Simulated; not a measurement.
# Two structures, one formula

The two ends of one reaction step of CH6ClFSi, singlet (PBE0-D4/def2-TZVP).

A:

```json
{"atom": "Si1", "x (Å)": "-0.7087", "y (Å)": "-0.4576", "z (Å)": "-0.4288"}
{"atom": "C2", "x (Å)": "0.1667", "y (Å)": "1.1700", "z (Å)": "-0.3266"}
{"atom": "H3", "x (Å)": "0.2145", "y (Å)": "-1.5825", "z (Å)": "-0.0809"}
{"atom": "H4", "x (Å)": "-1.8891", "y (Å)": "-0.5353", "z (Å)": "0.4615"}
{"atom": "Cl5", "x (Å)": "-1.3374", "y (Å)": "-0.8334", "z (Å)": "-2.3489"}
{"atom": "H6", "x (Å)": "1.1272", "y (Å)": "-1.3641", "z (Å)": "1.4326"}
{"atom": "F7", "x (Å)": "1.3852", "y (Å)": "-0.9036", "z (Å)": "2.1939"}
{"atom": "H8", "x (Å)": "0.5262", "y (Å)": "1.3273", "z (Å)": "0.6938"}
{"atom": "H9", "x (Å)": "-0.5073", "y (Å)": "1.9867", "z (Å)": "-0.5926"}
{"atom": "H10", "x (Å)": "1.0227", "y (Å)": "1.1924", "z (Å)": "-1.0041"}
```

B:

| atom | x (Å) | y (Å) | z (Å) |
| --- | --- | --- | --- |
| Si1 | -0.9701 | -2.0527 | -0.2650 |
| C2 | 0.9625 | 1.9459 | 0.3191 |
| H3 | -0.2986 | -3.1837 | -0.9329 |
| H4 | -2.2754 | -2.4045 | 0.3254 |
| Cl5 | -1.2414 | -0.5566 | -1.6173 |
| H6 | 0.9761 | 1.0274 | 0.9045 |
| F7 | -0.0225 | -1.5302 | 0.9002 |
| H8 | 1.5704 | 2.7049 | 0.8112 |
| H9 | -0.0634 | 2.3024 | 0.2296 |
| H10 | 1.3623 | 1.7471 | -0.6749 |

Program: an electronic-structure code. Basis: def2-TZVPP. Cores are frozen in the correlated methods. B3LYP uses VWN-RPA correlation.

(1) Which structure is lower at CCSD(T), and by how much? (Judge from chemistry; the value comes from the calculation.)

No T1 diagnostic of these runs exceeds 0.010.

Results:

(1) The calculation gives: B, by 1.381 eV (electronic energy, against the other). By their contacts, A is a complex of CH₅ClSi ([CH3][SiH2][Cl]) + HF and B is a complex of SiH₂ClF ([F][SiH2][Cl]) + CH₄.

All methods give the same order:

```json
{"method": "SPW92", "E(B) − E(A) (eV)": "-1.153"}
{"method": "PBE-D4", "E(B) − E(A) (eV)": "-1.243"}
{"method": "BLYP-D4", "E(B) − E(A) (eV)": "-1.389"}
{"method": "r2SCAN-D4", "E(B) − E(A) (eV)": "-1.392"}
{"method": "B97M-V", "E(B) − E(A) (eV)": "-1.435"}
{"method": "PBE0-D4", "E(B) − E(A) (eV)": "-1.275"}
{"method": "B3LYP-D4", "E(B) − E(A) (eV)": "-1.412"}
{"method": "r2SCAN0-D4", "E(B) − E(A) (eV)": "-1.383"}
{"method": "BHLYP-D4", "E(B) − E(A) (eV)": "-1.475"}
{"method": "CAM-B3LYP-D4", "E(B) − E(A) (eV)": "-1.448"}
{"method": "wB97X-V", "E(B) − E(A) (eV)": "-1.389"}
{"method": "wB97M-V", "E(B) − E(A) (eV)": "-1.376"}
{"method": "B2PLYP", "E(B) − E(A) (eV)": "-1.450"}
{"method": "PBE-QIDH", "E(B) − E(A) (eV)": "-1.340"}
{"method": "RPA on PBE", "E(B) − E(A) (eV)": "-1.413"}
{"method": "HF", "E(B) − E(A) (eV)": "-1.652"}
{"method": "MP2", "E(B) − E(A) (eV)": "-1.379"}
{"method": "CCSD", "E(B) − E(A) (eV)": "-1.414"}
{"method": "CCSD(T)", "E(B) − E(A) (eV)": "-1.381"}
```

Labels in which every atom is bracketed show which atoms are joined, not bond orders.

For scale, one of the runs: CCSD(T)/def2-TZVPP, 230 basis functions, launched by `dft run in.yaml --threads 4 --pin off --events-out ev --progress --plain --max-ram 9574MiB`. Hardware: 4 CPU threads of an AMD EPYC, shared host. Wall time 2.1 min; peak host memory 3.8 GiB.
